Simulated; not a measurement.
Consider the cleavage of the Si–Si bond: `C#C[SiH2][SiH2]C` + `BO` → `BO[SiH2]C#C` + `C[SiH3]`.

Computed with an electronic-structure code on PBE0-D4/def2-TZVP structures; ΔE is electronic, products minus reactants. CCSD(T)/CBS adds triple-zeta CCSD(T) − MP2 to the extrapolated MP2 energy (def2 sets, frozen cores). This one scheme is used for every species. DFT in def2-TZVPP. B3LYP here is the variant with VWN-RPA as its local correlation; programs differ in this. Each species was taken in one conformer, which may not be the lowest.

| level | ΔE (kJ/mol) | difference from CCSD(T)/CBS |
| --- | --- | --- |
| r2SCAN-D4 | -77.7 | 7.5 |
| ωB97M-V | -87.1 | -1.9 |
| B2PLYP | -90.8 | -5.6 |
| r2SCAN | -78.8 | 6.4 |
| PBE0 | -68.5 | 16.7 |
| B3LYP | -88.1 | -2.9 |
| HF/def2-TZVPP | -114.7 | -29.5 |
| MP2/def2-TZVPP | -90.2 | -5.0 |
| SCS-MP2/def2-TZVPP | -96.1 | -10.9 |
| CCSD(T)/def2-TZVPP | -85.0 | 0.2 |
| HF/def2-QZVPP | -117.0 | -31.8 |
| MP2/def2-QZVPP | -91.2 | -6.0 |
| SCS-MP2/def2-QZVPP | -96.8 | -11.6 |
| HF/CBS(def2) | -117.3 | -32.1 |
| MP2/CBS(def2) | -90.5 | -5.3 |
| CCSD/CBS(def2) | -89.4 | -4.2 |
| CCSD(T)/CBS | -85.2 | 0 |

Largest T1 diagnostic among the species: 0.014.

In def2-TZVPP, CCSD(T) changes the Hartree–Fock value by +29.7 kJ/mol (the triples alone add +4.2 kJ/mol) and MP2 changes it by +24.5 kJ/mol. From PBE to PBE0 (25 % exact exchange), in def2-TZVPP and without D4, ΔE moves by −8.1 kJ/mol. The D4 term adds +4.6 kJ/mol with B3LYP and +3.0 kJ/mol with PBE0; it sums over pairs of atoms, weighted by their polarisabilities, and B3LYP, whose exchange is more repulsive, gets the larger term.

CCSD(T)/CBS has its own doubt, a few kJ/mol and more with outer-core shells, so smaller differences from it don't rank the levels.

Wall-clock times of runs on species here (5 to 13 atoms): PBE0-D4/def2-TZVPP single point (4 runs), 0.65 to 3.7 s each; wB97M-V/def2-TZVPP single point (4 runs), 2.7 to 11 s each; PBE0-D4/def2-TZVP vibrational analysis (3 runs), 13 s to 2.5 min each; CCSD(T)/def2-TZVPP single point (4 runs), 2.5 s to 4 min each. They ran on 2 to 4 threads of various AMD EPYC, Arm Neoverse and Intel Xeon processors (where recorded). Some hosts were shared, so the times are rough. The program was a development build.
